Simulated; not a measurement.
Fm XCVI, 5 electrons, occupied as [He] 2s2 2p1 (the NIST ground configuration).

Method: Dirac Kohn-Sham, relativistic LDA (MacDonald-Vosko exchange, VWN5 correlation), spin-unpolarised, spherical densities, finite nucleus; open shells fill j = l - 1/2 first; Fermi nuclear charge, rms radius 5.89 fm (estimated from 0.836 A^(1/3) + 0.57 fm); computed with a radial shooting solver on a logarithmic mesh with Libxc functionals.

Energy parts (eV):
total: -438201.45
kinetic: 639458.93
electron-nucleus: -1087864.80
Hartree: 11790.06
exchange-correlation: -1585.63

Orbitals (lengths in bohr, moments of r in powers of bohr; <r^-3> diverges for s and p1/2; r(max) is where P^2 peaks):
orbital  occ.  eigenvalue (eV)      <r>    r(max)  <r^-3>       <r^4>  small-component weight
1s1/2       2        -154657.4  0.01204  0.006961       -   1.247e-07                1.54e-01
2s1/2       2        -39173.02  0.04821   0.04194       -  0.00001422                3.91e-02
2p1/2       1        -38800.54  0.03825   0.02890       -   7.604e-06                3.90e-02
2p3/2       0        -32551.69  0.04879   0.03840   52260  0.00001604                3.26e-02

The highest occupied level is 2p1/2 at -38801 eV. For comparison, the ionisation energy in NIST's Atomic Spectra Database is 39100 eV (theoretical). In exact Kohn-Sham theory the highest level is minus the ionisation energy, but local and semilocal functionals leave it too shallow, through self-interaction and a potential that decays too fast; potentials with the right tail come closer. The density falls to 0.001 e/bohr^3 at r = 0.21 bohr.

Beside tabulated values, note that spin-unpolarised runs miss the spin-polarisation part of the exchange energy of open shells.

Run time: the calculation behind this took 0.03 s (wall time) on one thread (processor not recorded).
